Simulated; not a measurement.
Species: Md XLIV. Configuration: [Kr] 4d10 4f12. Method: non-relativistic Kohn-Sham, PBE, spin-polarised, spherical densities, point nucleus; open shells are filled with parallel spins first (spin-orbit coupling, left out, can overturn this in heavy ions); relativity is left out, which matters for an element this heavy; computed with a radial shooting solver on a logarithmic mesh with Libxc functionals.

Normalised radial functions P(r) = r R(r), r in bohr:

```
   r/bohr * 4s down (the largest magnitude, 2.1, reaches the edge; | marks zero)
 0.001308                             |  *
 0.001663                             |  *
 0.002114                             |   *
 0.002688                             |    *
 0.003417                             |    *
 0.004343                             |     *
 0.005521                             |      *
 0.007019                             |      *
 0.008995                             |      *
  0.01143                             |     *
  0.01454                             |   *
  0.01848                             *
  0.02349                         *   |
  0.02986                     *       |
  0.03796                  *          |
  0.04826                  *          |
  0.06185                        *    |
  0.07862                             |    *
  0.09995                             |             *
   0.1271                             |               *
   0.1615                             |      *
   0.2053                   *         |
    0.261    *                        |
   0.3318  *                          |
   0.4252           *                 |
   0.5406                     *       |
   0.6872                           * |
   0.8736                             *
```

4s down: eigenvalue -2955.9 eV, 3 radial nodes at r = 0.0190, 0.0707, 0.179 bohr, <r> = 0.315 bohr, 90 % of the charge inside 0.446 bohr.

Time and hardware: the run behind this took 0.17 s (wall time) on one thread (processor not recorded).
